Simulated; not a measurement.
Basis-set extrapolation for C2H8N2Si, SMILES `C[SiH2]C(=N)N` (PBE0-D4/def2-TZVP geometry, frozen core, the Gaussian-basis code of the program). Multiplicity 1, RHF reference.

```json
{"": "HF", "def2-TZVPP": "-478.311551", "def2-QZVPP": "-478.329553"}
{"": "MP2 correlation", "def2-TZVPP": "-0.878704", "def2-QZVPP": "-0.938971"}
{"": "CCSD(T) correlation", "def2-TZVPP": "-0.962859", "def2-QZVPP": "not run"}
```

Energies in hartree. Use E(X) = E(∞) + A·exp(−7.88·√X) for Hartree–Fock and E(X) = E(∞) + B·X^(−2.97) for correlation, with X = 3 and 4, and add CCSD(T) minus MP2 of the smaller set to the MP2 limit.

Q: What is the CCSD(T) energy at the basis-set limit?

A: HF limit: -478.329553 + (-0.018002) × 0.13774 = -478.33203. MP2 limit: -0.938971 + (-0.060267) × 0.74074 = -0.98361. Higher-order term: -0.962859 − (-0.878704) = -0.08415. Total: -479.39979 hartree, 78.7 kcal/mol below CCSD(T)/def2-TZVPP.

Wall times of runs on this molecule (13 atoms): PBE0-D4/def2-TZVPP single point, 3.1 s; CCSD(T)/def2-TZVPP single point, 3.7 min. They ran on 4 threads of Arm Neoverse V1. The hosts were shared with other jobs. The program was a development build.
